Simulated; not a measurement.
Geometry optimisation, DFT PBE-D3(BJ), scalar-relativistic, plane waves, PAW.

input.yaml

```yaml
crystal:
  lattice:
    - [10.04, 0.0, 0.0]
    - [-5.02, 8.694895, 0.0]
    - [0.0, 0.0, 12.0]
  atoms:
    - { symbol: B, position: [0.0, 0.0, 0.0833333] }
    - { symbol: "N", position: [0.1666667, 0.0833333, 0.0833333] }
    - { symbol: B, position: [0.0, 0.25, 0.0833333] }
    - { symbol: "N", position: [0.1666667, 0.3333333, 0.0833333] }
    - { symbol: B, position: [0.0, 0.5, 0.0833333] }
    - { symbol: "N", position: [0.1666667, 0.5833333, 0.0833333] }
    - { symbol: B, position: [0.0, 0.75, 0.0833333] }
    - { symbol: "N", position: [0.1666667, 0.8333333, 0.0833333] }
    - { symbol: B, position: [0.25, 0.0, 0.0833333] }
    - { symbol: "N", position: [0.4166667, 0.0833333, 0.0833333] }
    - { symbol: B, position: [0.25, 0.25, 0.0833333] }
    - { symbol: "N", position: [0.4166667, 0.3333333, 0.0833333] }
    - { symbol: B, position: [0.25, 0.5, 0.0833333] }
    - { symbol: "N", position: [0.4166667, 0.5833333, 0.0833333] }
    - { symbol: B, position: [0.25, 0.75, 0.0833333] }
    - { symbol: "N", position: [0.4166667, 0.8333333, 0.0833333] }
    - { symbol: B, position: [0.5, 0.0, 0.0833333] }
    - { symbol: "N", position: [0.6666667, 0.0833333, 0.0833333] }
    - { symbol: B, position: [0.5, 0.25, 0.0833333] }
    - { symbol: "N", position: [0.6666667, 0.3333333, 0.0833333] }
    - { symbol: B, position: [0.5, 0.5, 0.0833333] }
    - { symbol: "N", position: [0.6666667, 0.5833333, 0.0833333] }
    - { symbol: B, position: [0.5, 0.75, 0.0833333] }
    - { symbol: "N", position: [0.6666667, 0.8333333, 0.0833333] }
    - { symbol: B, position: [0.75, 0.0, 0.0833333] }
    - { symbol: "N", position: [0.9166667, 0.0833333, 0.0833333] }
    - { symbol: B, position: [0.75, 0.25, 0.0833333] }
    - { symbol: "N", position: [0.9166667, 0.3333333, 0.0833333] }
    - { symbol: B, position: [0.75, 0.5, 0.0833333] }
    - { symbol: "N", position: [0.9166667, 0.5833333, 0.0833333] }
    - { symbol: B, position: [0.75, 0.75, 0.0833333] }
    - { symbol: "N", position: [0.9166667, 0.8333333, 0.0833333] }
    - { symbol: H, position: [0.149717, 0.6124548, 0.1625], spin: 1.0 }
magnetization:
  spin_polarized: true
basis:
  ecutwfc: 420.0
kpoints:
  mp_grid: { grid: [1, 1, 1] }
hamiltonian:
  xc: pbe
  dispersion: d3bj
scf:
  occupations: { method: fermi_dirac, width: 0.02 }
  lower_state_search: "off"
relax:
  f_tol: 0.03
  max_steps: 60
  adjacent_minimum: "off"
```

Launched with:

```bash
$ dft run input.yaml --threads 2 --pin off --max-ram 5120MiB --backend cpu --events-out ev --progress --plain --runs-dir out
```

Where does it end, and by what steps?

The run converged. The force dipped under the threshold on the way, but the program's further checks kept it going. Limits of this set-up: coarse k mesh, slab without dipole correction. After 8 steps the energy has fallen by 1.463 eV; H33 moved furthest, 0.73 Å.

```csv
step,energy less start (eV),largest force component (eV/Å),accepted
0,0.0000,4.675,yes
1,-0.6965,2.415,yes
2,-1.0669,0.845,yes
3,-1.2887,0.677,yes
4,-1.4370,0.522,yes
5,-1.4596,0.208,yes
6,-1.4623,0.081,yes
7,-1.4632,0.022,yes
8,-1.4632,0.022,yes
```

```xyz
33
Lattice="10.0400 0.0000 0.0000 -5.0200 8.6949 0.0000 0.0000 0.0000 12.0000" Properties=species:S:1:pos:R:3
B -0.012 0.006 0.975
N 1.245 0.732 0.947
B -1.265 2.177 1.004
N -0.013 2.909 0.975
B -2.534 4.347 1.015
N -1.265 5.080 1.482
B -3.779 6.531 1.004
N -2.519 7.249 0.975
B 2.500 0.008 0.936
N 3.755 0.731 0.914
B 1.245 2.181 0.935
N 2.499 2.907 0.913
B 0.005 4.347 1.014
N 1.241 5.081 0.974
B -1.265 6.546 1.015
N -0.011 7.249 0.975
B 5.011 0.008 0.936
N 6.266 0.732 0.947
B 3.755 2.181 0.909
N 5.011 2.906 0.913
B 2.501 4.356 0.935
N 3.755 5.081 0.947
B 1.249 6.531 1.004
N 2.501 7.254 0.988
B 7.523 0.006 0.975
N 8.775 0.731 0.989
B 6.266 2.181 0.935
N 7.524 2.909 0.975
B 5.010 4.355 0.936
N 6.270 5.081 0.975
B 3.755 6.531 0.974
N 5.010 7.254 0.989
H -1.264 5.079 2.571
```

Whether the end is a true minimum wasn't checked by a vibrational analysis.

Run time: 89 s on 2 threads of Arm Neoverse V1 (shared host), peak memory 1.1 GiB.
